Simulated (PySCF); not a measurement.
CHO, charge +1, singlet, at a GFN2-xTB geometry (a state made from the parent by changing its charge); CCSD/aug-cc-pVDZ (PySCF).

PySCF was given this input:
```python
from pyscf import gto, scf, cc

mol = gto.M(
    atom='''
C    -0.00000000   -0.00000000   -0.50846059
O     0.00000000    0.00000000    0.58213056
H    -0.00000000   -0.00000000   -1.60628100
''',
    basis='aug-cc-pvdz',
    charge=1,
    verbose=5,
)

mf = scf.RHF(mol)
mf.kernel()

mycc = cc.CCSD(mf, frozen=2)
mycc.kernel()
print('E(CCSD) = %.10f' % mycc.e_tot)
```

It wrote (shortened):

```
PySCF version 2.14.0

[INPUT] verbose = 5
[INPUT] max_memory = 4000
[INPUT] num. atoms = 3
[INPUT] num. electrons = 14
[INPUT] charge = 1
[INPUT] spin (= nelec alpha-beta = 2S) = 0
[INPUT] symmetry False subgroup None
[INPUT] Mole.unit = angstrom
[INPUT] Symbol           X                Y                Z      unit          X                Y                Z       unit  Magmom
[...]
[INPUT] ---------------- BASIS SET ----------------
[INPUT] l, kappa, [nprim/nctr], expnt,             c_1 c_2 ...
[INPUT] O
[...]
                                1759              0.00547 -0.001263
                                400.8             0.027837 -0.006267
                                113.7             0.1048 -0.025716
                                37.03             0.283062 -0.070924
                                13.27             0.448719 -0.165411
                                5.025             0.270952 -0.116955
                                1.013             0.015458 0.557368
[...]
                                3.854             0.228913
                                1.046             0.508728
[...]
[INPUT] C
[...]
                                1000              0.005329 -0.001154
                                228               0.027077 -0.005725
                                64.71             0.101718 -0.023312
                                21.06             0.27474 -0.063955
                                7.495             0.448564 -0.149981
                                2.797             0.285074 -0.127262
                                0.5215            0.015204 0.544529
[...]
                                2.002             0.20948
                                0.5456            0.508557
[...]
[INPUT] H
[...]
                                1.962             0.137977
                                0.4446            0.478148
[...]
nuclear repulsion = 28.1172075537747
number of shells = 21
number of NR pGTOs = 81
number of NR cGTOs = 55
basis = aug-cc-pvdz
ecp = {}

******** <class 'pyscf.scf.hf.RHF'> ********
method = RHF
initial guess = minao
damping factor = 0
level_shift factor = 0
DIIS = <class 'pyscf.scf.diis.CDIIS'>
diis_start_cycle = 1
diis_space = 8
diis_damp = 0
SCF conv_tol = 1e-09
SCF conv_tol_grad = None
SCF max_cycles = 50
direct_scf = True
direct_scf_tol = 1e-13
Set gradient conv threshold to 3.16228e-05
Initial guess from minao.
E1 = -209.2509442068922  E2 = 67.5157152582429  Ecoul = 81.17686527029784  Exc = -13.661150012054932
init E= -113.618021394875
cond(S) = 5819.951026532467
[...]
  mo_energy =
[-20.81599888 -11.33786326  -1.82487765  -0.85373729  -0.61667282
  -0.60917942  -0.60917942   0.02381885   0.02381885   0.04039002
   0.06754287   0.12122933   0.12122933   0.16628627   0.17236021
   0.23069477   0.23069477   0.25144826   0.35746122   0.43473983
   0.43473983   0.43936326   0.43936326   0.50484959   0.57720185
   0.68327841   0.68327841   0.83217437   0.83217437   0.85248695
   0.90705915   1.04318339   1.04318339   1.13737906   1.17514417
   1.17514417   1.36863569   1.61023386   1.66848423   1.66848423
   1.69919266   1.69919266   1.8031767    1.8031767    2.30595919
   2.39127172   2.39127172   2.51138957   2.87742956   3.48664515
   3.48664515   3.6581415    3.6581415    3.75103104   4.1374545 ]
E1 = -203.52983633581437  E2 = 62.55556867171932  Ecoul = 75.91240691883048  Exc = -13.356838247111163
cycle= 1 E= -112.85706011032  delta_E= 0.761  |g|= 0.671  |ddm|= 1.92
[...]
  mo_energy =
[-2.08893298e+01 -1.21126666e+01 -1.93013100e+00 -1.32197456e+00
 -1.03506487e+00 -1.00361926e+00 -1.00361926e+00 -2.79820643e-01
 -2.79820643e-01 -1.89099522e-01 -1.37633238e-01 -8.55167122e-02
 -8.55167122e-02 -3.90712193e-02 -1.95449233e-02  6.31745223e-02
  6.31745223e-02  8.77474370e-02  1.21832674e-01  1.21832674e-01
  1.35501859e-01  1.35501859e-01  1.45620774e-01  2.40399484e-01
  2.87315944e-01  3.84094444e-01  3.84094444e-01  4.82809201e-01
[...]
  1.95944137e+00  2.03564776e+00  2.03564776e+00  2.22993300e+00
  2.57249469e+00  3.23118338e+00  3.23118338e+00  3.39785514e+00
  3.39785514e+00  3.41652925e+00  3.88192503e+00]
E1 = -204.2431069041804  E2 = 63.14251932639568  Ecoul = 76.54774764612282  Exc = -13.405228319727136
cycle= 8 E= -112.98338002401  delta_E= -2.01e-09  |g|= 6.81e-06  |ddm|= 0.000132
[...]
  mo_energy =
[-2.10437635e+01 -1.17703782e+01 -1.89692482e+00 -1.19664225e+00
 -1.09362130e+00 -9.88852721e-01 -9.88852721e-01 -1.97566019e-01
 -1.97566019e-01 -1.33129679e-01 -1.17154241e-01 -6.44857586e-02
 -6.44857586e-02 -2.04103067e-02 -1.08318562e-02  5.45643361e-02
  5.45643361e-02  7.90696915e-02  1.53225704e-01  1.61479882e-01
  1.61479882e-01  1.75246878e-01  1.75246878e-01  2.61113327e-01
  3.23786728e-01  4.23995302e-01  4.23995302e-01  5.36382697e-01
  5.36382697e-01  6.06698857e-01  6.55956605e-01  7.82706209e-01
  7.82706209e-01  8.30877391e-01  9.18916261e-01  9.18916261e-01
  1.10875739e+00  1.30086310e+00  1.30086310e+00  1.30736658e+00
  1.35316894e+00  1.35316894e+00  1.53075736e+00  1.53075736e+00
  1.95944222e+00  2.03564841e+00  2.03564841e+00  2.22993334e+00
  2.57249525e+00  3.23118378e+00  3.23118378e+00  3.39785565e+00
  3.39785565e+00  3.41653033e+00  3.88192556e+00]
E1 = -204.24310571326416  E2 = 63.14251813546505  Ecoul = 76.54774585989999  Exc = -13.405227724434937
cycle= 9 E= -112.983380024024  delta_E= -1.44e-11  |g|= 6.06e-07  |ddm|= 8.4e-06
[...]
  mo_energy =
[-2.10437634e+01 -1.17703778e+01 -1.89692485e+00 -1.19664210e+00
 -1.09362121e+00 -9.88852680e-01 -9.88852680e-01 -1.97566003e-01
 -1.97566003e-01 -1.33129677e-01 -1.17154240e-01 -6.44857540e-02
 -6.44857540e-02 -2.04102945e-02 -1.08318535e-02  5.45643338e-02
  5.45643338e-02  7.90697145e-02  1.53225702e-01  1.61479884e-01
  1.61479884e-01  1.75246877e-01  1.75246877e-01  2.61113335e-01
  3.23786732e-01  4.23995301e-01  4.23995301e-01  5.36382724e-01
  5.36382724e-01  6.06698842e-01  6.55956628e-01  7.82706190e-01
  7.82706190e-01  8.30877390e-01  9.18916299e-01  9.18916299e-01
  1.10875747e+00  1.30086315e+00  1.30086315e+00  1.30736662e+00
  1.35316897e+00  1.35316897e+00  1.53075733e+00  1.53075733e+00
  1.95944226e+00  2.03564842e+00  2.03564842e+00  2.22993336e+00
  2.57249525e+00  3.23118372e+00  3.23118372e+00  3.39785565e+00
  3.39785565e+00  3.41653033e+00  3.88192562e+00]
E1 = -204.2431060917324  E2 = 63.14251851393358  Ecoul = 76.54774627533037  Exc = -13.405227761396787
Extra cycle  E= -112.983380024024  delta_E= 2.84e-13  |g|= 1.93e-07  |ddm|= 1.01e-06
converged SCF energy = -112.983380024024

******** <class 'pyscf.cc.ccsd.CCSD'> ********
CC2 = 0
CCSD nocc = 5, nmo = 53
frozen orbitals 2
max_cycle = 50
direct = 0
conv_tol = 1e-07
conv_tol_normt = 1e-05
diis_space = 6
diis_start_cycle = 0
diis_start_energy_diff = 1e+09
Init t2, MP2 energy = -113.287697032858  E_corr(MP2) -0.30431700883395
Init E_corr(CCSD) = -0.304317008833963
cycle = 1  E_corr(CCSD) = -0.295684546649486  dE = 0.00863246218  norm(t1,t2) = 0.0590819
cycle = 2  E_corr(CCSD) = -0.308523662592268  dE = -0.0128391159  norm(t1,t2) = 0.0213147
cycle = 3  E_corr(CCSD) = -0.307946932534887  dE = 0.000576730057  norm(t1,t2) = 0.0108858
cycle = 4  E_corr(CCSD) = -0.309739251818751  dE = -0.00179231928  norm(t1,t2) = 0.00439224
cycle = 5  E_corr(CCSD) = -0.309890101617875  dE = -0.000150849799  norm(t1,t2) = 0.000714354
cycle = 6  E_corr(CCSD) = -0.309820733599845  dE = 6.9368018e-05  norm(t1,t2) = 0.000185717
cycle = 7  E_corr(CCSD) = -0.30982131348281  dE = -5.79882965e-07  norm(t1,t2) = 4.08584e-05
cycle = 8  E_corr(CCSD) = -0.309826709566432  dE = -5.39608362e-06  norm(t1,t2) = 1.75159e-05
cycle = 9  E_corr(CCSD) = -0.309825952071046  dE = 7.57495387e-07  norm(t1,t2) = 5.07858e-06
cycle = 10  E_corr(CCSD) = -0.309825949223336  dE = 2.84770929e-09  norm(t1,t2) = 1.35928e-06
CCSD converged
E(CCSD) = -113.2932059732475  E_corr = -0.3098259492233363
E(CCSD) = -113.2932059732
```
